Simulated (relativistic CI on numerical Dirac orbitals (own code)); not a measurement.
## Inner-shell lines of Tm52+

Method of calculation: Dirac-Coulomb-Breit CI, orbitals from a KLI potential per configuration, a model potential for QED, valence Slater integrals scaled by 0.85 (own radial code, finite nucleus).

Configuration list (outside the closed core 1s2 2s2): 2p⁶3s²3p⁵, 2p⁵3s²3p⁵3d, 2p⁵3s²3p⁵4s, 2p⁵3s²3p⁵4d, 2p⁵3s3p⁶4d, 2p⁵3s3p⁶4s, 2p⁶3s3p⁶. Levels of other configurations are missing.

The table holds the strongest lines. The upper levels have an inner-shell vacancy. Auger decay, open to those above the ionisation limit, is not computed, and radiative decays to configurations outside the model are missing too. Absolute energies can be off by a few tenths of a per cent, and at this charge the scaling can make term splittings too narrow, so close lines can change order. LS names give the leading component, which can be well under half, for lower levels too. Brackets number the levels in order of energy.

```csv
λ (Å),Upper,Lower,A (s⁻¹),gA (s⁻¹)
1.64968,2p⁵3s²3p⁵3d ⁴P1/2 [14],2p⁶3s²3p⁵ ²P°3/2 [1],1.28e+14,2.56e+14
1.63576,2p⁵3s²3p⁵3d ²P1/2 [24],2p⁶3s²3p⁵ ²P°3/2 [1],3.44e+14,6.87e+14
1.63533,2p⁵3s²3p⁵3d ²D5/2 [25],2p⁶3s²3p⁵ ²P°3/2 [1],1.08e+15,6.47e+15
1.6328,2p⁵3s²3p⁵3d ²P1/2 [44],2p⁶3s²3p⁵ ²P°1/2 [2],1.87e+15,3.75e+15
1.63262,2p⁵3s²3p⁵3d ²P3/2 [26],2p⁶3s²3p⁵ ²P°3/2 [1],1.60e+15,6.39e+15
1.63223,2p⁵3s²3p⁵3d ²D3/2 [45],2p⁶3s²3p⁵ ²P°1/2 [2],1.84e+15,7.37e+15
1.63155,2p⁵3s²3p⁵3d ²P3/2 [28],2p⁶3s²3p⁵ ²P°3/2 [1],2.16e+14,8.66e+14
1.63153,2p⁵3s²3p⁵3d ²S1/2 [29],2p⁶3s²3p⁵ ²P°3/2 [1],1.42e+15,2.83e+15
1.63063,2p⁵3s²3p⁵3d ²D5/2 [30],2p⁶3s²3p⁵ ²P°3/2 [1],7.09e+14,4.25e+15
1.45814,2p⁵3s²3p⁵3d ⁴P1/2 [50],2p⁶3s²3p⁵ ²P°3/2 [1],1.07e+15,2.15e+15
1.45773,2p⁵3s²3p⁵3d ²D3/2 [62],2p⁶3s²3p⁵ ²P°1/2 [2],9.45e+14,3.78e+15
1.45703,2p⁵3s²3p⁵3d ²D5/2 [51],2p⁶3s²3p⁵ ²P°3/2 [1],1.11e+15,6.67e+15
1.45678,2p⁵3s²3p⁵3d ²P3/2 [52],2p⁶3s²3p⁵ ²P°3/2 [1],1.10e+15,4.38e+15
1.45442,2p⁵3s²3p⁵3d ²P1/2 [63],2p⁶3s²3p⁵ ²P°1/2 [2],1.11e+15,2.22e+15
1.4534,2p⁵3s²3p⁵3d ²D3/2 [64],2p⁶3s²3p⁵ ²P°1/2 [2],1.79e+14,7.14e+14
1.27777,2p⁵3s²3p⁵4d ²D5/2 [97],2p⁶3s²3p⁵ ²P°3/2 [1],2.24e+14,1.35e+15
1.27735,2p⁵3s²3p⁵4d ²P3/2 [98],2p⁶3s²3p⁵ ²P°3/2 [1],2.73e+14,1.09e+15
1.2773,2p⁵3s²3p⁵4d ²S1/2 [99],2p⁶3s²3p⁵ ²P°3/2 [1],4.71e+14,9.42e+14
1.27619,2p⁵3s3p⁶4d ²P°1/2 [139],2p⁶3s3p⁶ ²S1/2 [3],5.88e+14,1.18e+15
1.27578,2p⁵3s3p⁶4d ²P°3/2 [140],2p⁶3s3p⁶ ²S1/2 [3],5.55e+14,2.22e+15
1.27526,2p⁵3s²3p⁵4d ²P1/2 [103],2p⁶3s²3p⁵ ²P°3/2 [1],1.75e+14,3.50e+14
1.27485,2p⁵3s²3p⁵4d ²P1/2 [124],2p⁶3s²3p⁵ ²P°1/2 [2],6.54e+14,1.31e+15
1.27485,2p⁵3s²3p⁵4d ²D3/2 [125],2p⁶3s²3p⁵ ²P°1/2 [2],6.41e+14,2.57e+15
1.27468,2p⁵3s²3p⁵4d ²D5/2 [104],2p⁶3s²3p⁵ ²P°3/2 [1],3.14e+14,1.89e+15
1.27456,2p⁵3s²3p⁵4d ²P3/2 [105],2p⁶3s²3p⁵ ²P°3/2 [1],3.56e+14,1.42e+15
1.27284,2p⁵3s²3p⁵4d ²D5/2 [106],2p⁶3s²3p⁵ ²P°3/2 [1],8.62e+13,5.17e+14
1.16168,2p⁵3s²3p⁵4d ²D3/2 [167],2p⁶3s²3p⁵ ²P°1/2 [2],2.20e+14,8.80e+14
1.16132,2p⁵3s²3p⁵4d ²P1/2 [168],2p⁶3s²3p⁵ ²P°1/2 [2],3.89e+14,7.78e+14
1.16108,2p⁵3s²3p⁵4d ⁴F5/2 [150],2p⁶3s²3p⁵ ²P°3/2 [1],4.54e+13,2.72e+14
1.16094,2p⁵3s²3p⁵4d ⁴P1/2 [151],2p⁶3s²3p⁵ ²P°3/2 [1],3.18e+14,6.36e+14
1.16091,2p⁵3s3p⁶4d ⁴D°1/2 [176],2p⁶3s3p⁶ ²S1/2 [3],3.67e+14,7.35e+14
1.1609,2p⁵3s3p⁶4d ²P°3/2 [177],2p⁶3s3p⁶ ²S1/2 [3],3.59e+14,1.44e+15
1.16056,2p⁵3s²3p⁵4d ²D5/2 [152],2p⁶3s²3p⁵ ²P°3/2 [1],3.38e+14,2.03e+15
1.16039,2p⁵3s²3p⁵4d ²P3/2 [153],2p⁶3s²3p⁵ ²P°3/2 [1],3.81e+14,1.52e+15
1.15815,2p⁵3s²3p⁵4d ²D3/2 [172],2p⁶3s²3p⁵ ²P°1/2 [2],1.65e+14,6.59e+14
```

Run time: the run behind this took 0.33 s of wall time on one thread (processor not recorded).
